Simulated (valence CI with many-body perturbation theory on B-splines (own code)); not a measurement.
# Level structure of Lv⁸⁴⁺

Calculated by configuration interaction combined with many-body perturbation theory (CI+MBPT): four valence electrons over a frozen Dirac-Fock core [Ar] 3d10, radial functions for each j: 9 s, 9 p, 8 d, 6 f, 3 g, 1 h, with the one-electron correlation potential Σ1, the two-electron term Σ2, the three-electron term Σ3, Breit, model QED; selected CI, second order for the rest, scaled by the run's own slope (own B-spline code, finite nucleus).

No measured spectrum was set against this ion. As an estimate, large intervals hold to a few tenths of a per cent, small ones and those within an open d or f shell to about a per cent. The start configuration was taken from a lighter ion of the sequence.

Levels 1 to 33 of 33, with energies above the lowest level, (4s^2 4p1/2^2) J=0. "Leading %" is the weight of the configuration and term that name the level; weights of strongly mixed levels are sums over their largest components and can fall short, so below about 35 % the name and the second component can differ from the true leading terms, or belong to a minority configuration. In the jj column 3d3/2^4 stands for four electrons in 3d with j = 3/2. Lifetimes count E1, E2, E3, M1 and M2 decay at the calculated energies, and are blank where another channel may lead or the interval is too uncertain; long ones can be off by a factor of two.

```csv
No.,Configuration,Term,J,E (Ry),Leading %,g,Lifetime,Leading jj
1,4s2.4p2,3P,0,0.00,67,,,4s^2 4p1/2^2 (100 %)
2,4s2.4p2,3P,1,86.46,100,1.487,122 ps,4s^2 4p1/2 4p3/2 (100 %)
3,4s2.4p2,1D,2,86.96,66,1.151,342 ps,4s^2 4p1/2 4p3/2 (100 %)
4,4s.4p3,3P°,2,102.59,49,1.491,10.4 ps,4s 4p1/2^2 4p3/2 (99 %)
5,4s.4p3,1P°,1,104.43,31,1.124,33.7 fs,4s 4p1/2^2 4p3/2 (95 %)
6,4s2.4p.4d,3F°,2,109.29,75,0.748,12.7 ps,4s^2 4p1/2 4d3/2 (100 %)
7,4s2.4p.4d,3D°,1,112.00,48,0.836,11.4 fs,4s^2 4p1/2 4d3/2 (95 %)
8,4s2.4p.4d,3P°,2,125.60,48,1.277,326 fs,4s^2 4p1/2 4d5/2 (99 %)
9,4s.4p2.4d,3D,1,125.60,49,0.473,4.81 ps,4s 4p1/2^2 4d3/2 (100 %)
10,4s2.4p.4d,3F°,3,125.80,46,1.096,382 fs,4s^2 4p1/2 4d5/2 (100 %)
11,4s.4p2.4d,3D,2,126.20,30,1.095,4.37 ps,4s 4p1/2^2 4d3/2 (100 %)
12,4s.4p2.4d,3D,3,141.57,39,1.322,383 fs,4s 4p1/2^2 4d5/2 (99 %)
13,4s.4p2.4d,3D,2,142.67,26,1.041,352 fs,4s 4p1/2^2 4d5/2 (99 %)
14,4s2.4p.4f,3G,3,149.34,73,0.809,512 fs,4s^2 4p1/2 4f5/2 (100 %)
15,4s2.4p.4f,3F,2,150.34,45,0.875,518 fs,4s^2 4p1/2 4f5/2 (99 %)
16,4s2.4p.4f,3D,3,154.78,53,1.191,1.01 ps,4s^2 4p1/2 4f7/2 (99 %)
17,4s2.4p.4f,3G,4,154.86,42,1.069,1.26 ps,4s^2 4p1/2 4f7/2 (100 %)
18,4s.4p2.4f,3F°,2,165.71,47,0.647,430 fs,4s 4p1/2^2 4f5/2 (100 %)
19,4s.4p2.4f,3F°,3,165.97,30,1.042,495 fs,4s 4p1/2^2 4f5/2 (99 %)
20,4s.4p2.4f,3F°,4,170.87,40,1.240,1.16 ps,4s 4p1/2^2 4f7/2 (100 %)
21,4s.4p2.4f,3F°,3,171.45,26,1.013,1.02 ps,4s 4p1/2^2 4f7/2 (99 %)
22,4s2.4p2,3P,2,173.95,66,1.316,14.6 ps,4s^2 4p3/2^2 (99 %)
23,4s2.4p2,1S,0,175.18,67,,24.2 ps,4s^2 4p3/2^2 (99 %)
24,4s.4p3,3D°,2,188.23,50,1.545,87.7 fs,4s 4p1/2 4p3/2^2 (99 %)
25,4s.4p3,3D°,3,189.56,99,1.313,103 fs,4s 4p1/2 4p3/2^2 (99 %)
26,4s.4p3,3P°,0,190.20,95,,44.9 fs,4s 4p1/2 4p3/2^2 (95 %)
27,4s.4p3,3P°,1,191.42,33,1.303,24.0 fs,4s 4p1/2 4p3/2^2 (96 %)
28,4s.4p3,1D°,2,191.46,72,1.084,19.3 fs,4s 4p1/2 4p3/2^2 (93 %)
29,4s.4p3,3P°,1,191.69,34,1.321,16.9 fs,4s 4p1/2 4p3/2^2 (99 %)
30,4s2.4p.4d,3D°,2,198.02,49,1.047,12.9 fs,4s^2 4p3/2 4d3/2 (92 %)
31,4s2.4p.4d,3F°,3,198.21,51,1.061,19.8 fs,4s^2 4p3/2 4d3/2 (98 %)
32,4s2.4p.4d,3P°,0,198.32,95,,16.1 fs,4s^2 4p3/2 4d3/2 (95 %)
33,4s2.4p.4d,3P°,1,198.33,53,1.074,15.3 fs,4s^2 4p3/2 4d3/2 (96 %)
```

The ionisation energy to 4s2.4p 2P°_1/2 of the next ion comes out as 8533.9 eV. All 33 levels together are meant to be complete up to 206.14 Ry.

Timing: the calculation behind this took 46 s (wall time) on one thread of Arm Neoverse V1. The host was shared with other jobs, which can slow a run.
